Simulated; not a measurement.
Values are calculated unless marked as measured or tabulated.
All-electron atom: Pa4+ in [Rn] 5f1. Level of theory: Dirac Kohn-Sham, LDA (Slater exchange, Perdew-Wang correlation), spin-unpolarised, spherical densities, point nucleus; open shells fill j = l - 1/2 first (a radial shooting solver on a logarithmic mesh with Libxc functionals).

Normalised radial functions P(r) = r R(r) (large component), r in bohr:

r	5d3/2	5d5/2	6p3/2
0.0005527	0.0000	0.0000	0.0004
0.0007431	0.0000	0.0000	0.0007
0.0009912	0.0001	0.0000	0.0012
0.001333	0.0001	0.0000	0.0021
0.001792	0.0002	0.0001	0.0035
0.00239	0.0004	0.0002	0.0059
0.003213	0.0009	0.0004	0.0099
0.004319	0.0018	0.0009	0.0164
0.005807	0.0035	0.0020	0.0267
0.007746	0.0070	0.0044	0.0419
0.01041	0.0140	0.0097	0.0644
0.014	0.0278	0.0207	0.0942
0.01867	0.0531	0.0419	0.1278
0.02511	0.0993	0.0825	0.1578
0.03376	0.1753	0.1521	0.1650
0.04502	0.2812	0.2531	0.1255
0.06053	0.4045	0.3777	0.0198
0.08138	0.4806	0.4676	-0.1287
0.1094	0.4022	0.4174	-0.2274
0.1459	0.0956	0.1420	-0.1570
0.1962	-0.3778	-0.3210	0.0986
0.2638	-0.6820	-0.6597	0.3153
0.3518	-0.4600	-0.5018	0.1984
0.473	0.2844	0.1970	-0.2259
0.636	1.0293	0.9596	-0.4829
0.8482	1.2264	1.2163	-0.1900
1.14	0.8767	0.9122	0.4558
1.533	0.3974	0.4347	0.8690
2.061	0.1102	0.1279	0.7723
2.749	0.0178	0.0222	0.4117
3.696	0.0013	0.0017	0.1223
4.97	0.0000	0.0001	0.0180

5d3/2: eigenvalue -134.72 eV, 2 radial nodes at r = 0.156, 0.428 bohr, <r> = 0.888 bohr, 90 % of the charge inside 1.29 bohr. 5d5/2: eigenvalue -127.20 eV, 2 radial nodes at r = 0.161, 0.441 bohr, <r> = 0.916 bohr, 90 % of the charge inside 1.33 bohr. 6p3/2: eigenvalue -54.396 eV, 4 radial nodes at r = 0.0631, 0.177, 0.409, 0.930 bohr, <r> = 1.82 bohr, 90 % of the charge inside 2.59 bohr.

The run behind this took 0.19 s of wall time on one thread (processor not recorded).
